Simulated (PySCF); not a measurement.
# Correlation energy of Cf⁸¹⁺ (californium, charge +81)

[Ne] 3s2 3p5, 2P determinant. Computed with PySCF 2.14 in an uncontracted even-tempered set (16 s from 30 bohr⁻², ratio 2.5; 10 p from 38 bohr⁻², ratio 2.5; 4 d from 150 bohr⁻², ratio 2.7; 4 f from 230 bohr⁻², ratio 2.7), with the non-relativistic Hamiltonian (point nucleus). Frozen: 1s2; 15 electrons correlated; the 17 highest virtual orbitals of each spin left out.

```tsv
level	correlation energy (mhartree)
CCSD	-621.19
(T)	-0.56
CCSD(T)	-621.75
```

Diagnostics: T1 = 0.00026, D1 = 0.0013, largest double amplitude 0.016.

Is a single reference adequate?

Yes, within this model without spin-orbit coupling: T1 lies below 0.03 and no double amplitude reaches 0.07.

At this charge a non-relativistic calculation is a model, useful for the Z dependence of the correlation energy.
